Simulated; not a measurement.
[closo-3-(CCH)B8H7]2- (C₂H₈B₈²⁻), relaxed as a singlet with RKS PBE-D4/def2-SVPD, starting from the GFN2-xTB geometry. Force threshold 0.02 eV/Å.

A multiply charged anion in the gas phase is held together partly by the finite basis. The highest occupied level of the charge -2 singlet lies above zero (up to 3.75 eV). The electron is either unbound and held by the finite basis, or the level is raised by self-interaction error.

Start:

```csv
atom,x (Å),y (Å),z (Å)
B1,0.704,-0.943,0.945
B2,-0.294,-1.460,-0.224
B3,-0.014,1.343,-0.572
B4,1.235,0.657,-1.338
B5,-0.633,0.184,0.456
B6,1.344,-0.906,-0.746
B7,1.279,0.546,0.449
B8,-0.302,-0.263,-1.395
H9,1.033,-1.506,1.995
H10,-0.927,-2.517,-0.301
H11,-0.458,2.487,-0.693
H12,1.984,1.147,-2.194
C13,-1.832,0.454,1.351
C14,-2.796,0.701,2.050
H15,-3.638,0.917,2.665
H16,2.206,-1.713,-1.129
H17,2.079,1.217,1.117
H18,-0.968,-0.346,-2.436
```

Question: Estimate the energy that the relaxation releases and the steps that it takes.

Answer: 3.6 kcal/mol, in 7 steps; 47 s on 4 threads of Arm Neoverse N1 on a shared host. No frequencies were taken in this run, so the end may be a saddle point.

Question: Does the start keep its bonding and symmetry?

Answer: By distances, no bond broke or formed. The bond that changes most is B3–B5, from 1.67 to 1.73 Å (atoms count from 1). Point group Cs at the start, Cs at the end, both within 0.05 Å.

Question: Predict the relaxed structure.

Answer: 
```xyz
18

B     0.7157   -0.9977    0.9596
B    -0.2853   -1.5159   -0.2186
B    -0.0031    1.3765   -0.6024
B     1.2570    0.6881   -1.3702
B    -0.6076    0.1471    0.4516
B     1.3469   -0.9148   -0.7416
B     1.2571    0.5598    0.4371
B    -0.2963   -0.2443   -1.3911
H     1.0673   -1.5066    2.0161
H    -0.9375   -2.5445   -0.3435
H    -0.4949    2.4935   -0.6758
H     2.0155    1.1469   -2.2163
C    -1.8293    0.4727    1.3457
C    -2.8094    0.7367    2.0600
H    -3.6609    0.9679    2.6812
H     2.2254   -1.6713   -1.1552
H     2.0310    1.1853    1.1604
H    -0.9916   -0.3795   -2.3970
```
Bond lengths: 18 × B–B 1.63 to 1.91 Å; 1 × B–C 1.55 Å; 1 × C–C 1.24 Å; 7 × B–H 1.22 to 1.23 Å; 1 × C–H 1.08 Å.
